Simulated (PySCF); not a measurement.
Au2 (SMILES [Au][Au]), singlet, geometry from GFN2-xTB (such geometries of metal compounds can be far from the true shape) (core potentials on Au), with bond 2-1 at 2.0 times its length. The run is spin-restricted, which keeps the electrons of the stretched bond paired; a broken-symmetry (unrestricted) solution, which may lie lower, was not tried. M06-2X was fitted for main-group chemistry, not for transition metals.

The PySCF input:
```python
from pyscf import gto, scf, dft

mol = gto.M(
    atom='''
Au   -0.000000   -0.000000   -1.248439
Au    0.000000    0.000000    3.745317
''',
    basis='def2-sv(p)',
    ecp={'Au': 'def2-sv(p)'},
    charge=0,
    spin=0,
    verbose=4,
)

mf = dft.RKS(mol)
mf.xc = 'm062x'
mf.kernel()
```

Question: What total energy does M062X/def2-SV(P) in PySCF give?

Answer: -271.158599 Ha

Question: Predict the HOMO-LUMO gap from M062X/def2-SV(P).

Answer: 1.87 eV

Question: What is the computed HOMO energy (M062X/def2-SV(P))?

Answer: -6.16 eV
